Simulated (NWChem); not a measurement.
```
               SMILES   formula  geometry optimised at
-  ------------------  --------  ---------------------
A                IBCl     BHICl    PBE-D3(BJ)/def2-SVP
B  [NH2][In]([F])[Cl]  InNH2ClF          PBE0/def2-SVP
C     [NH3]->[Au][OH]    AuNH4O          PBE0/def2-SVP
D           C=CC(=C)F     C4H5F          PBE0/def2-SVP
```

Question: Rank by static isotropic polarisability, lowest first, as NWChem gives it at LDA (Slater exchange, VWN5)/def2-SVPD; def2 core potentials past Kr. Flexible species stand in one conformer each, which need not be the lowest.

Answer: C (53.0 bohr³), D (56.8 bohr³), B (60.7 bohr³), A (67.1 bohr³)
